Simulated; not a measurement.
Isolated molecules relaxed with PBE0-D4/def2-TZVP; ΔE leaves out vibrations. CCSD(T)/CBS adds triple-zeta CCSD(T) − MP2 to the extrapolated MP2 energy (def2 sets, frozen cores). This one scheme is used for every species. DFT in def2-TZVPP. One conformer a species, not always the lowest.

`CCB(C)[SiH3]` + `C=C=N` → `C=C=NC` + `CB(C)[SiH3]`  (substitution at a C–C bond)

```tsv
level	ΔE (kJ/mol)
r2SCAN-D4	8.4
PBE0-D4	9.0
```

Problem. What does CCSD(T)/CBS give? (An estimate is asked.)

Solution. The program gave: +12.0 kJ/mol. The listed levels differ from it by -3.6, -3.0 kJ/mol.

Largest T1 diagnostic among the species: 0.015.

In def2-TZVPP, CCSD(T) changes the Hartree–Fock value by +8.5 kJ/mol (the triples alone add +0.3 kJ/mol) and MP2 changes it by +7.9 kJ/mol. The D4 term adds +4.5 kJ/mol with B3LYP and +2.6 kJ/mol with PBE0; it sums over pairs of atoms, weighted by their polarisabilities, and B3LYP, whose exchange is more repulsive, gets the larger term.

B3LYP here is the variant with VWN-RPA as its local correlation; programs differ in this.

CCSD(T)/CBS has its own doubt, a few kJ/mol and more with outer-core shells, so smaller differences from it don't rank the levels.

Wall-clock times of runs on species here (6 to 16 atoms): PBE0-D4/def2-TZVPP single point (4 runs), 0.6 to 4.4 s each; PBE0-D4/def2-TZVP vibrational analysis (3 runs), 15 s to 1.8 min each. They ran on 2 to 4 threads of Arm Neoverse V2 or Intel Xeon Platinum 8259CL. The hosts were shared, so the times are rough. The program was a development build.
